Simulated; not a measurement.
Species: Fm37+. Configuration: [Kr] 4d10 4f14 5s2 5p1 (the NIST ground configuration). Calculated with a radial shooting solver on a logarithmic mesh with Libxc functionals: non-relativistic Kohn-Sham, LDA (Slater exchange, Perdew-Wang correlation), spin-unpolarised, spherical densities, point nucleus; relativity is left out, which matters for an element this heavy.

Normalised radial functions P(r) = r R(r), r in bohr:

```
   r/bohr * 3d, o 4d (the largest magnitude, 2.85, reaches the edge; | marks zero, & curves that meet)
0.0005739                             &
0.0008699                             &
 0.001308                             &
 0.001967                             &
 0.002982                             &
 0.004485                             &
 0.006798                             &
  0.01022                             &
   0.0155                             |&
   0.0233                             | o*
  0.03505                             |    o  *
  0.05312                             |        o      *
  0.07989                             |           o            *
   0.1211                             |      o                   *
   0.1821                     o       |                *
   0.2761          o                  |    *
   0.4151               o             |*
   0.6243                          o  *
   0.9464                             &
    1.423                             &
    2.157                             &
```

3d: eigenvalue -5754.3 eV, 0 radial nodes, <r> = 0.127 bohr, 90 % of the charge inside 0.195 bohr. 4d: eigenvalue -2146.5 eV, 1 radial node at r = 0.150 bohr, <r> = 0.312 bohr, 90 % of the charge inside 0.457 bohr.

The calculation behind this took 0.11 s of wall time on one thread (processor not recorded).
